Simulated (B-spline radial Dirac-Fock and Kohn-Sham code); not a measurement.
# Atomic SCF run for P⁵⁺

ΔSCF core binding energies without Breit or QED terms, calculated with an atomic code on a B-spline grid. Keys: rel is the Hamiltonian (dirac, or spin-free x2c and nr, where L3 and M5 stand for the whole 2p and 3d shells), method is hf or an exchange,correlation pair (spin-unpolarised, also for the hole states), nuc the nuclear model, radius_factor scales its radius, rmax is the box in bohr, h the logarithmic mesh step, order the B-spline order, points the quadrature points per cell, c_factor scales the speed of light, and damp, ndamp, maxit and tol steer the iteration. The run stops when the commutator error falls below 10·tol·max(1, Z/10), or the numerical noise floor, and the energy has settled to about 1e-8 Ha; the virial ratio is −V/T.

Input (task.json):

```json
{"items": [{"Z": 15, "q": 5, "cfg": [[1, 0, 2], [2, 0, 2], [2, 1, 6]], "A": 31, "rrms": 3.1889, "do": "settings", "holes": ["K", "L3", "M5"],
  "settings": [{"rel": "dirac", "method": "hf", "nuc": "fermi", "radius_factor": 1.0, "rmax": 45.0, "h": 0.3, "order": 8, "points": 10, "c_factor": 1.0, "maxit": 91, "damp": 0.5, "ndamp": 3, "tol": 1e-14}]}]}
```

Command: `python xray2_run.py task.json out`

Ground-state iterations:

```
iter   energy (Ha)        error
   1     -329.74899435  1.01e+00
   2     -334.94248238  2.71e-01
   3     -335.16367946  1.06e-01
   4     -335.19969213  4.21e-02
   5     -335.20634888  7.69e-03
   6     -335.20662701  1.29e-04
   7     -335.20662709  6.20e-06
   8     -335.20662709  3.24e-07
   9     -335.20662709  1.93e-08
```

The ground state converged in 9 iterations, with total energy -335.20663 Ha, virial ratio 1.99500 and highest orbital energy -221.98 eV. ΔSCF binding energies: K (1s) 2240.3 eV, L3 (2p3/2) 218.9 eV. Holes are computed only in closed shells, and unreliable hole states are left out.

One setting is outside the advised range (tolerance below the noise), but here it does no visible harm: the result matches the run with default settings.
